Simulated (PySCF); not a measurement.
Match the calculated data to a structure.

All candidates are C4H13NO2Si2.

| technique | computed result |
| --- | --- |
| NMR, other nuclei | isotropic shieldings of nuclei other than C and H, by class: 262 (1 N), 215 (1 O), 331 (1 O), 367 (1 Si), 398 (1 Si) ppm [GIAO PBE0/pcSseg-1] |
| Rotational structure | rotational constants A, B, C: 2.546, 0.546, 0.485 GHz [GFN2-xTB] |
| 1H NMR | chemical shifts (computed TMS as zero) by class: 5.84 (1 H), 5.12 (1 H), 4.76 (1 H), 4.69 (1 H), 4.40 (1 H), 3.73 (3 H), 2.95 (3 H), 1.61 (1 H), -0.45 (1 H) ppm [GIAO PBE0/pcSseg-1] |
| 13C NMR | chemical shifts (computed TMS as zero) by class: 173.0 (1 C), 96.5 (1 C), 55.8 (1 C), 35.4 (1 C) ppm [GIAO PBE0/pcSseg-1] |
| Dipole | 1.35 D [PBE0/pcSseg-1] |

The electronic properties come from PySCF, for the isolated species, density fitting. Levels stand in brackets. Geometry: GFN2-xTB, one conformer, isolated molecule. Each NMR value is the plain mean over a class of atoms that symmetry, rotation or inversion makes alike.

Problem. Which candidate is it?
A. `C[SiH2]O[Si@@H](O)[C@H]1CCN1`
B. `C[Si@@H]([SiH3])COCC(N)=O`
C. `CC(=O)CC[Si@H](N)O[SiH3]`
D. `C=C(OC)[Si@H](O)[SiH2]NC`

Solution. D. It is `C=C(OC)[Si@H](O)[SiH2]NC`. Numbering: `[CH2:1]=[C:2]([O:3][CH3:4])[Si@H:5]([OH:6])[SiH2:7][NH:8][CH3:9]`. Its formula, C4H13NO2Si2, gives 1 degree of unsaturation: 0 rings and 1 π bond in the structure found. 4 carbons fall into 4 classes; from least to most shielded: vinylic carbon bearing oxygen [C2] (173.0 ppm), terminal =CH2 carbon [C1] (96.5 ppm), methoxy carbon [C4] (55.8 ppm), N-methyl carbon [C9] (35.4 ppm). Hydrogen classes from least to most shielded: 1 H on an oxygen-bound silicon, Si5 (5.84 ppm), 1 H on an SiH2 silicon, Si7 (5.12 ppm), 1 H on an SiH2 silicon, Si7 (4.76 ppm), 1 H on a terminal =CH2 carbon, C1 (4.69 ppm), 1 H on a terminal =CH2 carbon, C1 (4.40 ppm), 3 H on a methoxy carbon, C4 (3.73 ppm, a mean of values up to 0.6 ppm apart in this geometry), 3 H on an N-methyl carbon, C9 (2.95 ppm), 1 H on a silanol oxygen, O6 (1.61 ppm), 1 H on a silicon-bound nitrogen, N8 (-0.45 ppm). The other shieldings belong to: 262 ppm, silicon-bound nitrogen [N8]; 215 ppm, ether oxygen [O3]; 331 ppm, silanol oxygen [O6]; 367 ppm, oxygen-bound silicon [Si5]; 398 ppm, SiH2 silicon [Si7]. The optimised geometry has point group C1 and is an asymmetric top.

The others, at the same levels:
- `C[SiH2]O[Si@@H](O)[C@H]1CCN1` fails: its computed 13C shifts are 51.0 (1 C), 49.7 (1 C), 21.5 (1 C), 0.3 (1 C) ppm and 1H shifts are 5.23 (1 H), 5.14 (1 H), 4.67 (1 H), 3.76 (1 H), 3.61 (1 H), 3.44 (1 H), 2.70 (1 H), 1.94 (1 H), 1.66 (1 H), 0.66 (1 H), 0.37 (3 H) ppm.
- `C[Si@@H]([SiH3])COCC(N)=O` fails: its computed 13C shifts are 171.1 (1 C), 79.2 (1 C), 64.5 (1 C), -5.6 (1 C) ppm, 1H shifts are 5.95 (1 H), 4.68 (1 H), 4.39 (1 H), 4.39 (1 H), 3.53 (1 H), 3.48 (1 H), 3.43 (3 H), 3.23 (1 H), 0.39 (3 H) ppm and rotational constant A is 1.897 GHz (against 2.546 GHz).
- `CC(=O)CC[Si@H](N)O[SiH3]` fails: its computed 13C shifts are 213.8 (1 C), 41.6 (1 C), 28.1 (1 C), 18.2 (1 C) ppm, 1H shifts are 5.34 (1 H), 5.20 (3 H), 2.17 (1 H), 2.15 (3 H), 1.64 (1 H), 0.98 (1 H), 0.75 (1 H), 0.66 (2 H) ppm and smallest rotational constant is 0.382 GHz (against 0.485 GHz).

Each candidate is one conformer, not necessarily the lowest. The conformers computed, where there is a choice (atom-mapped SMILES and torsion angles):
- `[CH3:1][SiH2:2][O:3][Si@@H:4]([OH:5])[C@H:6]1[CH2:7][CH2:8][NH:9]1`: C1–Si2–O3–Si4 -34°, Si2–O3–Si4–O5 75°, O3–Si4–C6–C7 73°, H–O5–Si4–O3 60°

The conformers of `C=C(OC)[Si@H](O)[SiH2]NC`, `C[Si@@H]([SiH3])COCC(N)=O` and `CC(=O)CC[Si@H](N)O[SiH3]` aren't listed.

Time and hardware: 4 timed runs behind this (PBE0/pcSseg-1 NMR shielding; inputs of 22 atoms) took 60 s to 1.8 min of wall time each, on one thread of various Arm Neoverse and Intel Xeon processors. The hosts were shared with other jobs.
